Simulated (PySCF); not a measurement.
An unknown is described by computed data only.

Formula: C11H17ClSeSi.

| Quantity | Value |
| --- | --- |
| 1H NMR | chemical shifts (computed TMS as zero) by class: 7.69 (2 H), 7.22 (2 H), 7.18 (1 H), 3.40 (1 H), 2.17 (1 H), 1.56 (1 H), 1.21 (1 H), 0.99 (1 H), 0.71 (3 H), 0.66 (1 H), -0.15 (3 H) ppm [GIAO KT3/pcSseg-1] |
| 13C NMR | chemical shifts (computed TMS as zero) by class: 131.3 (1 C), 127.7 (2 C), 123.9 (1 C), 122.1 (2 C), 35.3 (1 C), 35.0 (1 C), 24.8 (1 C), 15.6 (1 C), 7.1 (1 C) ppm [GIAO KT3/pcSseg-1] |
| NMR, other nuclei | isotropic shieldings of nuclei other than C and H, by class: 325 (1 Si), 925 (1 Cl), 1840 (1 Se) ppm [GIAO KT3/pcSseg-1] |
| Polarisability | 191.1 au [CAM-B3LYP/def2-SVPD] |
| Triplet | lowest triplet excitation (Tamm–Dancoff): 3.99 eV [TDA CAM-B3LYP/def2-SVPD] |
| Rotational structure | rotational constants A, B, C: 0.508, 0.360, 0.288 GHz [PBE0-D3(BJ)/def2-SVP] |
| UV, first state | lowest singlet excitation: 4.82 eV (257 nm, f = 0.007) [TDDFT CAM-B3LYP/def2-SVPD] |
| Dipole | 1.84 D [CAM-B3LYP/def2-SVPD] |

The electronic properties come from PySCF, for the isolated species, density fitting. Levels stand in brackets. NMR shifts are as computed; neighbouring signals can stand in another order in a measured spectrum. The structure is a single PBE0-D3(BJ)/def2-SVP conformer in the gas phase; no vibrational or solvent corrections. The calculation is non-relativistic and has no spin–orbit coupling, an omission that weighs most on selenium. NMR values are class means; diastereotopic atoms form classes of their own.

Q: Propose a structure and show how it fits.

A: Numbering: `[CH3:1][CH2:2][CH2:3][CH2:4][Se:5][Si@:6]([CH3:7])([Cl:8])[c:9]1[cH:10][cH:11][cH:12][cH:13][cH:14]1`. 11 carbons fall into 9 classes; from least to most shielded: substituted aromatic carbon [C9] (131.3 ppm), aromatic CH carbon [C10/C14] (127.7 ppm, 2 C), aromatic CH carbon [C12] (123.9 ppm), aromatic CH carbon [C11/C13] (122.1 ppm, 2 C), chain sp3 carbon bound to selenium [C4] (35.3 ppm), chain CH2 carbon [C3] (35.0 ppm), chain CH2 carbon [C2] (24.8 ppm), methyl carbon [C1] (15.6 ppm), Si-methyl carbon [C7] (7.1 ppm). Hydrogen classes from least to most shielded: 2 H on the ortho carbons, C10/C14 (7.69 ppm), 2 H on the meta carbons, C11/C13 (7.22 ppm), 1 H on the para carbon, C12 (7.18 ppm), 1 H on an sp3 carbon bound to selenium, C4 (3.40 ppm), 1 H on an sp3 carbon bound to selenium, C4 (2.17 ppm), 1 H on a chain CH2 carbon, C2 (1.56 ppm), 1 H on a chain CH2 carbon, C3 (1.21 ppm), 1 H on a chain CH2 carbon, C3 (0.99 ppm), 3 H on an Si-methyl carbon, C7 (0.71 ppm), 1 H on a chain CH2 carbon, C2 (0.66 ppm), 3 H on a methyl carbon, C1 (-0.15 ppm, a mean of values up to 1.6 ppm apart in this geometry). The other shieldings belong to: 325 ppm, chlorine-bound silicon [Si6]; 925 ppm, silicon-bound chlorine [Cl8]; 1840 ppm, selenium bonded to C and Si [Se5]. The optimised geometry has point group C1 and is an asymmetric top. Structure: MePhSiClSeBu, `CCCC[Se][Si@](C)(Cl)c1ccccc1`. The assignments are read from this structure; whether some other isomer fits the data as well wasn't checked. The mirror image fits equally. NMR values of atoms bound to Se lack the spin–orbit term that these neighbours bring.

Wall times with 31 atoms in the input: KT3/pcSseg-1 NMR shielding, 2.8 min; TDDFT CAM-B3LYP/def2-SVPD, 5.3 min; PBE0-D3(BJ)/def2-SVP geometry optimisation, 8.1 min. They ran on 2 threads of Intel Xeon Platinum 8259CL. This isn't a like-for-like benchmark. The hosts were shared with other jobs, which can slow a run.
